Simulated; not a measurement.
Input (CAM-B3LYP/def2-TZVPD):

Input:
```yaml
crystal:
  periodic: [false, false, false]
  atoms:
    - {symbol: O, position_ang: [-0.00000000, -0.00000000, -1.13481261]}
    - {symbol: C, position_ang: [0.00000000, 0.00000000, 0.04054995]}
    - {symbol: N, position_ang: [0.00000000, 0.00000000, 1.26217160]}
basis:
  gaussian:
    orbitals: def2-TZVPD
hamiltonian:
  xc: {name: CAM-B3LYP}
total_charge: -1
```

End of the output:

```
integrals: 0.03 GiB planned
537 factors; their error is unknown
integrals: 0.06 GiB planned
155 factors; integrals over basis functions are off by at most 7.8e-5 eV
mean field: 0.32 GiB planned
mean field evaluation 1: about -4572.0230 eV, gradient 3.8e1 eV
mean field evaluation 2: about -4564.2559 eV, gradient 7.4e1 eV
mean field evaluation 4: about -4575.0718 eV, gradient 3.8e0 eV
mean field evaluation 8: about -4575.0955 eV, gradient 1.2e-1 eV
mean field evaluation 16: about -4575.1100 eV, gradient 5.0e-5 eV
mean field -4575.11001647 eV, -168.1321919842 hartree, gradient 5.0e-5 eV, S^2 0.000000; 0 other end points of the search recorded, 0 dependent functions left out
reference -4575.11011516 eV, -168.1321956111 hartree; 11, 11 occupied and 103, 103 virtual orbitals, 537 factors
Total energy: -4575.11011516 eV, -168.1321956111 hartree
```
